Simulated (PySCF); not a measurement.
Isomers of C4H11NOSi2, one GFN2-xTB conformer each. Single-point energies are computed at PBE0/pcSseg-1 (PySCF, gas phase, no added dispersion term), electronic only.

| SMILES | GFN2-xTB relative energy (kJ/mol) |
| --- | --- |
| [SiH3]N([SiH3])C1=COCC1 | 51.0 |
| C[C@@H](C#N)O[SiH2]C[SiH3] | 156.2 |
| CCCO[Si@@H]([SiH3])C#N | 183.3 |
| N#C[SiH2][SiH2]CCCO | 364.7 |
| C[SiH2]O[Si@@H](C)CC#N | 0.0 |

Conformers: `[CH3:1][C@@H:2]([C:3]#[N:4])[O:5][SiH2:6][CH2:7][SiH3:8]` with C1–C2–O5–Si6 86°, C2–O5–Si6–C7 173°, O5–Si6–C7–Si8 -57°; `[CH3:1][CH2:2][CH2:3][O:4][Si@@H:5]([SiH3:6])[C:7]#[N:8]` with C1–C2–C3–O4 179°, C2–C3–O4–Si5 178°, C3–O4–Si5–Si6 -175°; `[N:1]#[C:2][SiH2:3][SiH2:4][CH2:5][CH2:6][CH2:7][OH:8]` with C2–Si3–Si4–C5 -176°, Si3–Si4–C5–C6 -62°, Si4–C5–C6–C7 176°, C5–C6–C7–O8 -66°, C6–C7–O8–H 178°; `[CH3:1][SiH2:2][O:3][Si@@H:4]([CH3:5])[CH2:6][C:7]#[N:8]` with C1–Si2–O3–Si4 49°, Si2–O3–Si4–C5 56°, O3–Si4–C6–C7 -174°.

Task: What does PBE0/pcSseg-1 give for the same structures?

Result: 
```tsv
SMILES	PBE0/pcSseg-1 E (Eh)	PBE0/pcSseg-1 (kJ/mol)	GFN2-xTB (kJ/mol)	point group
C[SiH2]O[Si@@H](C)CC#N	-867.46585	0.0	0.0	C1
CCCO[Si@@H]([SiH3])C#N	-867.38518	211.8	183.3	C1
C[C@@H](C#N)O[SiH2]C[SiH3]	-867.37859	229.1	156.2	C1
[SiH3]N([SiH3])C1=COCC1	-867.35464	292.0	51.0	C1
N#C[SiH2][SiH2]CCCO	-867.35386	294.0	364.7	C1
```

Both levels put the same isomer lowest; measured from each level's own lowest isomer, the values differ by up to 241.0 kJ/mol ([SiH3]N([SiH3])C1=COCC1: 51.0 against 292.0). As drawn, the lowest has an Si–O bond, which the highest lacks; the highest has an O–H bond and an Si–Si bond, which the lowest lacks. Neighbours about 10 kJ/mol apart or less ([SiH3]N([SiH3])C1=COCC1 and N#C[SiH2][SiH2]CCCO) can change places with a better method, another conformer or zero-point energy.

Task: Which frontier levels, dipoles and rotational constants go with these structures?

Result: 
```tsv
SMILES	HOMO (eV, PBE0/pcSseg-1)	LUMO (eV)	dipole (D)	A, B, C (MHz)
C[SiH2]O[Si@@H](C)CC#N	-8.38	0.45	4.68	3530, 584.4, 550.4
CCCO[Si@@H]([SiH3])C#N	-8.63	-1.11	3.55	1816, 701.3, 542.6
C[C@@H](C#N)O[SiH2]C[SiH3]	-8.64	-0.03	4.30	2042, 781.5, 597.8
[SiH3]N([SiH3])C1=COCC1	-5.40	0.17	1.52	2220, 1030, 737.9
N#C[SiH2][SiH2]CCCO	-8.09	-0.58	6.38	3475, 490.6, 455.0
```

Run times: 5 timed runs behind this (PBE0/pcSseg-1 NMR shielding; inputs of 19 atoms) needed 37 to 93 s of wall time each (median 59 s), on one thread of various Arm Neoverse and Intel Xeon processors (where recorded). Some hosts were shared with other jobs, which can slow a run.
